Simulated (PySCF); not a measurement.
Order these species by their calculated properties.

Each SMILES stands for a single optimised conformer of the isolated species, non-relativistic unless stated; the electronic structure was computed with PySCF and density fitting.

The conformers computed, where there is a choice (atom-mapped SMILES and torsion angles):
- `[CH2:1]=[CH:2][S:3][CH2:4][CH2:5][SiH2:6][Cl:7]`: C1–C2–S3–C4 4°, C2–S3–C4–C5 170°, S3–C4–C5–Si6 -63°, C4–C5–Si6–Cl7 -50°
- `[CH3:1]/[CH:2]=[C:3](\[Cl:4])[S:5][CH2:6][SiH3:7]`: C2–C3–S5–C6 140°, C3–S5–C6–Si7 -177°
- `[CH2:1]=[CH:2][CH2:3][CH2:4][S:5][SiH2:6][Cl:7]`: C1–C2–C3–C4 122°, C2–C3–C4–S5 176°, C3–C4–S5–Si6 71°, C4–S5–Si6–Cl7 37°
- `[CH3:1][S:2][Si:3]1([Cl:4])[CH2:5][CH2:6][CH2:7]1`: C1–S2–Si3–Cl4 37°
- `[CH3:1]/[CH:2]=[C:3](/[Cl:4])[S:5][CH2:6][SiH3:7]`: C2–C3–S5–C6 170°, C3–S5–C6–Si7 -59°
- `[CH3:1][CH2:2][C:3](=[C:4]=[O:5])[CH2:6][SiH2:7][O:8][CH3:9]`: C1–C2–C3–C4 -98°, C2–C3–C6–Si7 86°, C3–C6–Si7–O8 -56°, C6–Si7–O8–C9 177°
- `[CH3:1][S:2][C@H:3]1[CH2:4][Si@@H:5]([Cl:6])[CH2:7]1`: C1–S2–C3–C4 -61°

The conformers of `C[C@@H]1CS[Si@@H](Cl)C1` aren't listed.

(1) Rank by lowest triplet excitation (Tamm–Dancoff), highest first (TDA B3LYP/def2-SVPD at GFN2-xTB geometries).
A. `C=CCCS[SiH2]Cl`
B. `C/C=C(\Cl)SC[SiH3]`
C. `C/C=C(/Cl)SC[SiH3]`
D. `C=CSCC[SiH2]Cl`
E. `C[C@@H]1CS[Si@@H](Cl)C1`
F. `CS[Si]1(Cl)CCC1`

(2) Give the two extremes of that set in kJ/mol.

(3) Rank by smallest rotational constant, lowest first (GFN2-xTB).
A. `CS[Si]1(Cl)CCC1`
B. `CCC(=C=O)C[SiH2]OC`
C. `C/C=C(/Cl)SC[SiH3]`
D. `C/C=C(\Cl)SC[SiH3]`

(4) By how much do the two ends of that ranking differ?

(5) Rank by electronic spatial extent ⟨r²⟩ about the centre of nuclear charge, highest first (B3LYP/def2-SVPD at GFN2-xTB geometries).
A. `C/C=C(/Cl)SC[SiH3]`
B. `CS[C@H]1C[Si@@H](Cl)C1`
C. `CS[Si]1(Cl)CCC1`
D. `S(CCC=C)[SiH2]Cl`
E. `C=CSCC[SiH2]Cl`

(6) By how much do the two ends of that ranking differ?

(7) Rank by HOMO–LUMO gap, highest first (B3LYP/def2-SVPD at GFN2-xTB geometries).
A. `C/C=C(/Cl)SC[SiH3]`
B. `C/C=C(\Cl)SC[SiH3]`
C. `C=CCCS[SiH2]Cl`
D. `CS[Si]1(Cl)CCC1`
E. `C[C@@H]1CS[Si@@H](Cl)C1`
F. `CS[C@H]1C[Si@@H](Cl)C1`

(8) By how much do the two ends of that ranking differ?

(9) Rank by lowest singlet excitation, lowest first (TDDFT B3LYP/def2-SVPD at GFN2-xTB geometries).
A. `C[C@@H]1CS[Si@@H](Cl)C1`
B. `C/C=C(/Cl)SC[SiH3]`
C. `C/C=C(\Cl)SC[SiH3]`
D. `CS[Si]1(Cl)CCC1`

(10) Rank by HOMO energy, highest first (B3LYP/def2-SVPD at GFN2-xTB geometries).
A. `C=CCCS[SiH2]Cl`
B. `CS[Si]1(Cl)CCC1`
C. `CS[C@H]1C[Si@@H](Cl)C1`
D. `C/C=C(\Cl)SC[SiH3]`
E. `C/C=C(/Cl)SC[SiH3]`

(11) By how much do the two ends of that ranking differ?

Results:

(1) E (5.05 eV), F (4.85 eV), A (4.51 eV), D (3.94 eV), B (3.76 eV), C (3.62 eV).

(2) `C/C=C(/Cl)SC[SiH3]`: 349 kJ/mol; `C[C@@H]1CS[Si@@H](Cl)C1`: 487 kJ/mol.

(3) D (0.580 GHz), B (0.666 GHz), C (0.807 GHz), A (0.875 GHz).

(4) By 0.295 GHz, between `CS[Si]1(Cl)CCC1` and `C/C=C(\Cl)SC[SiH3]`.

(5) D (1738 bohr²), E (1719 bohr²), A (1522 bohr²), B (1473 bohr²), C (1427 bohr²).

(6) By 311 bohr², between `C=CCCS[SiH2]Cl` and `CS[Si]1(Cl)CCC1`.

(7) E (6.48 eV), D (6.28 eV), C (6.14 eV), F (5.99 eV), B (5.66 eV), A (5.45 eV).

(8) By 1.03 eV, between `C[C@@H]1CS[Si@@H](Cl)C1` and `C/C=C(/Cl)SC[SiH3]`.

(9) B (4.43 eV), C (4.77 eV), D (5.15 eV), A (5.45 eV).

(10) E (-5.94 eV), C (-6.10 eV), D (-6.21 eV), B (-6.72 eV), A (-6.84 eV).

(11) By 0.90 eV, between `C/C=C(/Cl)SC[SiH3]` and `C=CCCS[SiH2]Cl`.

Timing: 8 timed runs behind this (inputs of 16 to 21 atoms) needed 46 to 98 s of wall time each (median 57 s), on one thread of Arm Neoverse N1 or Arm Neoverse V1. The hosts were shared, so the times are rough.
